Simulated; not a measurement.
Reactions of `BS[SiH2]BC`.

Calculated with an electronic-structure code (gas phase, PBE0-D4/def2-TZVP geometries, no zero-point term in ΔE). CCSD(T)/CBS adds triple-zeta CCSD(T) − MP2 to the extrapolated MP2 energy (def2 sets, frozen cores). This one scheme is used for every species. DFT in def2-TZVPP. Elements past krypton have def2 core potentials. For I, Se outer-core shells are correlated without core-valence functions, which leaves a few kJ/mol of doubt a bond. Scalar relativity is left out up to krypton. Each species was taken in one conformer, which may not be the lowest.

```tsv
reaction	CCSD/CBS(def2) (kJ/mol)	PBE-D4 (kJ/mol)	ωB97X-V (kJ/mol)	r2SCAN-D4 (kJ/mol)	CCSD(T)/CBS(def2) (kJ/mol)
`BS[SiH2]BC` + `CCS` → `CBSCC` + `BS[SiH3]`	-116	-114	-116	-120	-118
`BS[SiH2]BC` + `OC=[Se]` → `CBOC=[Se]` + `BS[SiH3]`	-144	-125	-141	-136	-143
`BS[SiH2]BC` + H₂ → BH₃ + `CB[SiH2]S`	72	96	74	90	81
`BS[SiH2]BC` + `OC(F)CF` → `B[C@@H](F)[C@H](O)F` + `CB[SiH2]S`	97	108	95	104	102
`BS[SiH2]BC` + `OB[SiH2][AlH2]` → `BOB[SiH2][AlH2]` + `CB[SiH2]S`	-24	-17	-23	-21	-19
`BS[SiH2]BC` + `[SiH3]CS` → `B[SiH2]CS` + `CB[SiH2]S`	115	122	115	123	120
`BS[SiH2]BC` + HI → `CBI` + `BS[SiH3]`	-97	-86	-92	-93	-98
`BS[SiH2]BC` + `O[SiH2][SiH3]` → `CBO` + `BS[SiH2][SiH2][SiH3]`	-96	-110	-100	-102	-99
`BS[SiH2]BC` + `BNC` → `BN(C)BC` + `BS[SiH3]`	-113	-94	-110	-105	-112
`BS[SiH2]BC` + `N=C=O` → `BN=C=O` + `CB[SiH2]S`	-21	-12	-22	-17	-16
```

Largest T1 diagnostic: 0.018, for `N=C=O`.

Wall times of runs on species here (2 to 14 atoms): PBE-D4/def2-TZVPP single point (24 runs), 0.1 to 5.5 s each; PBE0-D4/def2-TZVP vibrational analysis (19 runs), 0.15 s to 5.1 min each. They ran on 2 to 4 threads of various AMD EPYC, Arm Neoverse and Intel Xeon processors (where recorded). Some hosts were shared, so the times are rough. The program was a development build.
